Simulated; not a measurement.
The input (input.yaml):

```yaml
crystal:
  periodic: [false, false, false]
  atoms:
    - { symbol: W, position_ang: [0.0, 0.0, 0.0] }
    - { symbol: O, position_ang: [0.0, 0.0, 2.29] }
    - { symbol: H, position_ang: [-0.9095, -0.2814, 2.6271] }
    - { symbol: F, position_ang: [1.85, 0.0, 0.0] }
    - { symbol: H, position_ang: [0.0, 1.72, 0.0] }
    - { symbol: O, position_ang: [-1.94, 0.0, 0.0] }
    - { symbol: H, position_ang: [-2.2771, -0.1263, 0.9437] }
    - { symbol: H, position_ang: [0.0, -1.72, 0.0] }
    - { symbol: H, position_ang: [0.0, 0.0, -1.72] }
    - { symbol: S, position_ang: [1.7875, 1.8621, 0.8577] }
    - { symbol: H, position_ang: [2.8002, 1.2341, 1.5926] }
    - { symbol: H, position_ang: [0.9172, 0.9554, 2.0687] }
basis:
  gaussian: { orbitals: def2-SVP }
hamiltonian:
  xc: pbe
  dispersion: d4
relax:
  f_tol: 0.15
  max_steps: 25
  restrain:
    - { distance: [0, 9], at: 3.62, k: 30.0 }
    - { distance: [11, 1], at: 2.21, k: 30.0 }
    - { distance: [0, 1], at: 1.94, k: 30.0 }
    - { distance: [11, 9], at: 1.4, k: 30.0 }
output:
  orbitals: {}
```

Launched with:

```bash
$ dft run input.yaml --threads 4 --pin off --max-ram 5120MiB --backend cpu --events-out ev --progress --plain --runs-dir out
```

Hardware: 4 threads of Arm Neoverse V1, on a shared host.

Task: Roughly how long does this run take, and how much memory?

Result: 54 s, with a peak of 0.3 GiB, for 25 ionic steps.
